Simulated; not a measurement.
Consider the substitution at a C–C bond: `C#C[CH2][GaH][CH3]` + `N[AsH][SiH3]` → `C#CN[AsH][SiH3]` + `[CH3][GaH][CH3]`.

Gas-phase electronic energies from the program, PBE0-D4/def2-TZVP geometries. CCSD(T)/CBS is the MP2 limit (def2-TZVPP, def2-QZVPP) plus CCSD(T) − MP2 in def2-TZVPP, frozen cores. Functionals use def2-TZVPP. B3LYP here is the variant with VWN-RPA as its local correlation; programs differ in this. For As, Ga outer-core shells are correlated without core-valence functions, which leaves a few kJ/mol of doubt a bond. Scalar relativity is left out up to krypton. Each species was taken in one conformer, which may not be the lowest.

```json
{"level": "LDA (SPW92)", "ΔE (kJ/mol)": "26.6"}
{"level": "B3LYP-D4", "ΔE (kJ/mol)": "30.8"}
{"level": "SCS-MP2/def2-QZVPP", "ΔE (kJ/mol)": "41.9"}
{"level": "HF/CBS(def2)", "ΔE (kJ/mol)": "37.0"}
```

Problem. What does CCSD(T)/CBS give? (Estimate.)

Solution. The calculation gave: +42.6 kJ/mol. The listed levels differ from it by -16.0, -11.8, -0.7, -5.6 kJ/mol.

Largest T1 diagnostic among the species: 0.013.

From PBE to PBE0 (25 % exact exchange), in def2-TZVPP and without D4, ΔE moves by +3.2 kJ/mol. Leaving LDA and LC-ωPBE aside and taking each functional with its dispersion term where it has one, the values, not all of them listed here, spread over 8.9 kJ/mol, from BLYP-D4 to PBE-QIDH. In def2-TZVPP, CCSD(T) changes the Hartree–Fock value by +3.2 kJ/mol (the triples alone add −0.3 kJ/mol) and MP2 changes it by +4.3 kJ/mol.

CCSD(T)/CBS has its own doubt, a few kJ/mol and more with outer-core shells, so smaller differences from it don't rank the levels.

Wall times of runs on species here (9 to 12 atoms): BLYP-D4/def2-TZVPP single point (4 runs), 1.5 to 3.1 s each; PBE0-D4/def2-TZVPP single point (4 runs), 1.9 to 6 s each; PBE0-D4/def2-TZVP relaxation (4 runs), 38 to 78 s each; CCSD(T)/def2-TZVPP single point (4 runs), 32 s to 5.9 min each. They ran on 2 to 4 threads of various AMD EPYC and Arm Neoverse processors (where recorded). Some hosts were shared, so the times are rough. The program was a development build.
